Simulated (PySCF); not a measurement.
**What settings do to a single point of [TaO2(OH)2]−**

The sound run of [TaO2(OH)2]− (singlet) uses PySCF 2.14.0, RKS PBE0, Ta def2-SVP with ECP60, O def2-SVP, H def2-SVP; non-relativistic Hamiltonian with scalar-relativistic core potentials where named; density fitting; no spin-orbit coupling, grid (50, 194), threshold 1e-8 Eh and 55 cycles, at the relaxed geometry:

```xyz
7

Ta   -0.0536   -0.0368    0.2354
O     1.2330    0.0454   -0.9859
O     0.0768    1.3325    1.3579
O    -1.8340    0.0593   -0.6411
H    -2.4547    0.7116   -0.3076
O     0.1524   -1.7462    1.2264
H     0.8314   -2.3497    0.9152
```

There Ta1 has a Mulliken charge of 0.74 e and the dipole about the centre of mass is 3.07 D. Each run below changes one thing and starts from free metal ions and neutral atoms unless it says otherwise; with 55 cycles, smearing, a level shift and second-order steps follow where DIIS fails, and their cycles count. Energy shifts count from the sound run.

```tsv
change	outcome	cycles	energy shift (eV)	largest force component (eV/Å)	charge on Ta1 (e)	dipole about the centre of mass (D)
threshold 1e-06	converged	8	0.0000	0.02	0.74	3.07
grid (30, 86)	converged	10	-0.0450	0.09	0.74	3.08
spin (2S) set to 1, limit 64 cycles	refused	–	–	–	–	–
```

One further run converged with energy shift (eV) 0.69, largest force component (eV/Å) 2.95, charge on Ta1 (e) 0.82, dipole about the centre of mass (D) 3.07. Which change was it?
A. start from a density of up to 30 smeared cycles (not counted)
B. cycle limit 8
C. all coordinates × 1.05

C.

And the other changes listed?


```
                                                       change        outcome  cycles  energy shift (eV)  largest force component (eV/Å)  charge on Ta1 (e)  dipole about the centre of mass (D)
                                                cycle limit 8  not converged       8                  –                               –                  –                                    –
start from a density of up to 30 smeared cycles (not counted)      converged       7             0.0000                            0.02               0.74                                 3.07
```

Forces carry noise of the integration grid, about 0.01 to 0.03 eV/Å.

Run times: 7 of the runs behind this (PySCF; inputs of 7 atoms; 1 unconverged or failed) lasted 1.2 to 80 s of wall time each (median 3.5 s), on 2 threads of Arm Neoverse V1. The hosts were shared with other jobs.
